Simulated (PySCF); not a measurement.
Identify the compound

An unknown has the formula C₇H₁₁NOSi. Its calculated NMR data are:

1H NMR (600 MHz, computed): δ 6.48 (m, 1H), 6.35 (m, 1H), 5.67 (m, 1H), 5.61 (m, 1H), 5.59 (m, 1H), 5.50 (m, 1H), 4.90 (s, 3H), 4.31 (d, 1H), 2.98 (m, 1H).

13C{1H} NMR (computed): δ 144.1 (CH), 143.8 (CH), 126.6 (CH2), 124.9 (CH2), 122.7 (C), 69.5 (CH), 60.3 (CH).

[PySCF 2.14.0 with density-fitted response routines: shielding tensors at PBE0/pcSseg-1 (GIAO); coordinates at the GFN2-xTB level; a single conformation; rapidly exchanging positions averaged; isolated molecule; relativity neglected]

References, each an isolated molecule treated in the same way: 1H and 13C against TMS.

Q: Which of these isomers gave the spectra?
A. C=C(C#C[SiH2]C)NC(C)=O
B. NCc1cccc(O[SiH3])c1
C. CCC1=CC(NC=O)=C[SiH2]1
D. C=CC(C=C)[C@@H](C#N)O[SiH3]
E. C=Cc1cnc(CC[SiH3])o1
F. C=CCCc1cnoc1[SiH3]

A: D. 

The formula gives 4 degrees of unsaturation (no ring in the answer). 7 carbon signals for 7 carbons: no two carbons are equivalent. Carbon types of the structure: 1 × C, 4 × CH, 2 × CH2, leaving 3 H on heteroatoms. δC 144.1, 143.8: alkene CH; the olefinic region. δC 126.6, 124.9: terminal =CH2 carbon; the olefinic region. δC 122.7: nitrile carbon; typical of a nitrile. δC 69.5: sp3 CH bonded to O, α to a nitrile; pulled downfield by the heteroatom. δC 60.3: allylic sp3 CH.

The others: C=C(C#C[SiH2]C)NC(C)=O would give 5 signals for carbon-bound and other non-exchanging H, not 9; CCC1=CC(NC=O)=C[SiH2]1 would give 6 signals for carbon-bound and other non-exchanging H, not 9; C=Cc1cnc(CC[SiH3])o1 would give 7 signals for carbon-bound and other non-exchanging H, not 9; NCc1cccc(O[SiH3])c1 would give 6 signals for carbon-bound and other non-exchanging H, not 9; C=CCCc1cnoc1[SiH3] would give 7 signals for carbon-bound and other non-exchanging H, not 9.

Shifts are as computed. Against solution values, carbons near 30 ppm lie about +3 ppm off and those near 130 ppm about +5 ppm. Of 1211 compounds with measured shifts, 218 miss one by over three times the rms of a fit or turn the order of signals round; such compounds aren't used in these exercises. Multiplicities follow the n + 1 count of equivalent neighbours, as no J values were calculated; m marks all less simple cases, F and P coupling included.

Time and hardware: 6 timed runs behind this (PBE0/pcSseg-1 NMR shielding; inputs of 21 atoms) needed 40 s to 2.1 min of wall time each (median 62 s), on one thread of various Arm Neoverse processors. The hosts were shared with other jobs.
